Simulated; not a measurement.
The numbers below are computed, except where a source is named.
Excited configurations of Cf I: one electron is placed in a higher orbital outside [Rn] 5f10 7s1. The ground configuration is [Rn] 5f10 7s2. Level of theory: Dirac Kohn-Sham, PBEsol, spin-unpolarised, spherical densities, finite nucleus; open shells fill j = l - 1/2 first; Fermi nuclear charge, rms radius 5.84 fm (estimated from 0.836 A^(1/3) + 0.57 fm) (a radial shooting solver on a logarithmic mesh with Libxc functionals). Excitation = E - E(ground); binding = E(ion) - E, where the ion is the core of charge +1; n* = 1/sqrt(2 binding) in atomic units, and the quantum defect is n - n*.

\begin{tabular}{lrrrrrr}
outer orbital & excitation (eV) & binding (eV) & n* & quantum defect & eigenvalue (eV) & <r> (bohr) \\ \hline
6d3/2 & 2.965 & 3.652 & 1.930 & 4.070 & -0.908 & 3.868 \\
6f5/2 & 5.704 & 0.912 & 3.862 & 2.138 & -0.425 & 17.18 \\
7p1/2 & 2.770 & 3.847 & 1.881 & 5.119 & -1.913 & 5.195 \\
7d3/2 & 5.186 & 1.430 & 3.085 & 3.915 & -0.708 & 11.99 \\
7f5/2 & 5.983 & 0.633 & 4.636 & 2.364 & -0.361 & 29.09 \\
\end{tabular}

The Delta-SCF ionisation energy is 6.616 eV (NIST Atomic Spectra Database: 6.282 eV, measured). Self-interaction in the functional shifts the binding energies and quantum defects, so they are the method's values and not measured ones. Spin polarisation and multiplet splitting are left out, so open shells lie too high by an amount that depends on their filling.

Beside tabulated values, note that spin-unpolarised runs miss the spin-polarisation part of the exchange energy of open shells.

Timing: 7 timed runs behind this took 0.21 to 0.33 s of wall time each (median 0.23 s), on one thread (processor not recorded).
